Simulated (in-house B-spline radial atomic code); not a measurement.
# Binding energies in Np

NIST's tabulated ground configuration is [Rn] 5f4 6d1 7s2; each binding energy is the energy of the ion with one electron taken from that subshell, relaxed, less that of the parent. Method: Dirac-Kohn-Sham B3LYP, spherical fractional occupations, Fermi nucleus of rms radius 5.74355 fm. Calculated with a B-spline radial code for spherical atoms. Energies include first-order Breit, QED and recoil terms.

Caution: exact exchange at fractional occupations of open shells leaves self-interaction of up to several eV.

```tsv
subshell	X-ray name	binding energy (eV)	-ε (eV)	relaxation (eV)
1s	K	118921	118897.6	-704.2
2s	L1	22362.8	22338.8	-128.5
2p1/2	L2	21632.2	21563.6	-171.1
2p3/2	L3	17606.4	17523.6	-140.4
3s	M1	5691.4	5677.9	-36.0
3p1/2	M2	5338.8	5320.9	-39.6
3p3/2	M3	4410.7	4385.5	-36.8
3d3/2	M4	3852.3	3815.1	-45.2
3d5/2	M5	3665.7	3626.7	-44.5
4s	N1	1476.2	1466.6	-15.1
4p1/2	N2	1314.3	1304.1	-15.2
4p3/2	N3	1071.1	1058.2	-15.2
4d3/2	N4	811.9	797.8	-15.3
4d5/2	N5	767.5	752.7	-15.4
4f5/2	N6	426.4	410.0	-16.2
4f7/2	N7	414.9	398.2	-16.2
5s	O1	337.9	331.9	-7.2
5p1/2	O2	273.6	267.6	-7.0
5p3/2	O3	215.3	208.6	-7.1
5d3/2	O4	119.8	113.4	-6.5
5d5/2	O5	111.1	104.5	-6.6
6s	P1	56.47	52.44	-4.27
6p1/2	P2	37.04	33.19	-4.00
6p3/2	P3	27.3	23.32	-4.02
5f	-	8.66	3.49	-5.04
7s	-	7.11	4.83	-2.30
6d	-	4.8	1.81	-2.98
```

Relaxation = -ε minus the binding energy without Breit, QED and recoil terms. With a density functional, K lines can miss by some tenths of a per cent, more in light atoms. For a density functional the relaxation so defined is negative, because -ε of a Kohn-Sham level is smaller than the binding energy.

Emission lines follow as differences of binding energies, with λ = 12398.42 eV·Å / E:

```json
{"line": "K-L3", "holes": "1s → 2p3/2", "energy (eV)": "101314.6", "wavelength (Å)": "0.12238"}
{"line": "K-L2", "holes": "1s → 2p1/2", "energy (eV)": "97288.8", "wavelength (Å)": "0.12744"}
{"line": "K-M3", "holes": "1s → 3p3/2", "energy (eV)": "114510.3", "wavelength (Å)": "0.10827"}
{"line": "L3-M5", "holes": "2p3/2 → 3d5/2", "energy (eV)": "13940.7", "wavelength (Å)": "0.88937"}
{"line": "L2-M4", "holes": "2p1/2 → 3d3/2", "energy (eV)": "17779.9", "wavelength (Å)": "0.69733"}
{"line": "L1-M3", "holes": "2s → 3p3/2", "energy (eV)": "17952.1", "wavelength (Å)": "0.69064"}
{"line": "L3-M1", "holes": "2p3/2 → 3s", "energy (eV)": "11915.0", "wavelength (Å)": "1.0406"}
{"line": "L2-N4", "holes": "2p1/2 → 4d3/2", "energy (eV)": "20820.3", "wavelength (Å)": "0.5955"}
{"line": "M5-N7", "holes": "3d5/2 → 4f7/2", "energy (eV)": "3250.8", "wavelength (Å)": "3.814"}
{"line": "M4-N6", "holes": "3d3/2 → 4f5/2", "energy (eV)": "3425.9", "wavelength (Å)": "3.619"}
```

**Question.** What screening constant σ does Moseley's law, E = (3/4)·13.6057 eV·(Z - σ)², need for K-L3?

**Answer.** σ = -6.64.

Moseley's non-relativistic formula needs a falling, then negative, screening constant for heavy elements, because relativity binds the 1s electron more strongly than the formula allows.

**Question.** What does it cost to remove both a 4d5/2 and a 6p1/2 electron?

**Answer.** 816.43 eV, which is 11.86 eV more than the two single binding energies together.

**Question.** What does it cost to remove both a 6d and a 7s electron?

**Answer.** 18.073 eV, which is 6.164 eV more than the two single binding energies together.

**Question.** What does it cost to remove both a 3d3/2 and a 5d3/2 electron?

**Answer.** 3991.6 eV, which is 19.49 eV more than the two single binding energies together.

Cost: 41 timed runs behind this took 2.1 to 3 s of wall time each (median 2.5 s), on one thread (processor not recorded).
